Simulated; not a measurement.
The protactinium ion Pa28+, 63 electrons, occupied as [Kr] 4d10 4f14 5s2 5p1 (the NIST ground configuration).

Method: scalar-relativistic Kohn-Sham, LDA (Slater exchange, VWN5 correlation), spin-polarised, spherical densities, finite nucleus; open shells are filled with parallel spins first (spin-orbit coupling, left out, can overturn this in heavy ions); Fermi nuclear charge, rms radius 5.6995 fm; computed with a radial shooting solver on a logarithmic mesh with Libxc functionals.

Energy parts (hartree):
part                       energy
total                 -26841.4433
kinetic                31427.9760
electron-nucleus      -66029.6276
Hartree                 8179.5653
exchange-correlation    -419.3570

Orbitals (lengths in bohr, moments of r in powers of bohr; r(90%) holds 90 % of the orbital's charge):
| orbital | occ. | eigenvalue (hartree) | r(90%) | <r^4> | <r^2> | <1/r> |
|---|---|---|---|---|---|---|
| 1s up | 1 | -4174.181 | 0.0257 | 2.081e-07 | 0.0002704 | 120.1 |
| 1s down | 1 | -4174.168 | 0.0257 | 2.081e-07 | 0.0002704 | 120.1 |
| 2s up | 1 | -800.2798 | 0.0910 | 0.00002862 | 0.004043 | 28.32 |
| 2s down | 1 | -800.2721 | 0.0910 | 0.00002862 | 0.004043 | 28.32 |
| 2p up | 3 | -672.8030 | 0.0885 | 0.00002570 | 0.003590 | 23.82 |
| 2p down | 3 | -672.7927 | 0.0885 | 0.00002570 | 0.003590 | 23.82 |
| 3s up | 1 | -221.6783 | 0.221 | 0.001007 | 0.02585 | 10.46 |
| 3s down | 1 | -221.6699 | 0.221 | 0.001007 | 0.02585 | 10.46 |
| 3p up | 3 | -186.1417 | 0.230 | 0.001187 | 0.02755 | 9.194 |
| 3p down | 3 | -186.1326 | 0.230 | 0.001187 | 0.02755 | 9.194 |
| 3d up | 5 | -154.7248 | 0.217 | 0.0009115 | 0.02288 | 8.546 |
| 3d down | 5 | -154.7161 | 0.216 | 0.0009114 | 0.02288 | 8.546 |
| 4s up | 1 | -75.73648 | 0.463 | 0.01993 | 0.1183 | 4.596 |
| 4s down | 1 | -75.72213 | 0.463 | 0.01991 | 0.1182 | 4.596 |
| 4p up | 3 | -63.99937 | 0.500 | 0.02702 | 0.1366 | 4.068 |
| 4p down | 3 | -63.98297 | 0.500 | 0.02698 | 0.1365 | 4.069 |
| 4d up | 5 | -52.01555 | 0.528 | 0.03281 | 0.1471 | 3.695 |
| 4d down | 5 | -51.99664 | 0.527 | 0.03272 | 0.1469 | 3.696 |
| 4f up | 7 | -39.29594 | 0.537 | 0.03422 | 0.1415 | 3.378 |
| 4f down | 7 | -39.27581 | 0.536 | 0.03404 | 0.1412 | 3.380 |
| 5s up | 1 | -35.16680 | 0.877 | 0.2635 | 0.4412 | 2.254 |
| 5s down | 1 | -35.07562 | 0.877 | 0.2627 | 0.4404 | 2.258 |
| 5p up | 1 | -30.93558 | 0.952 | 0.3641 | 0.5176 | 2.033 |
| 5p down | 0 | -30.83597 | 0.952 | 0.3637 | 0.5171 | 2.035 |

The highest occupied level is 5p up at -841.80 eV. The density falls to 0.001 e/bohr^3 at r = 1.41 bohr. For comparison, the ionisation energy in NIST's Atomic Spectra Database is 920 eV (theoretical). In exact Kohn-Sham theory the highest level is minus the ionisation energy, but local and semilocal functionals leave it too shallow, through self-interaction and a potential that decays too fast; potentials with the right tail come closer. Spin moment in Bohr magnetons: 1.

Timing: the run behind this took 0.23 s of wall time on one thread (processor not recorded).
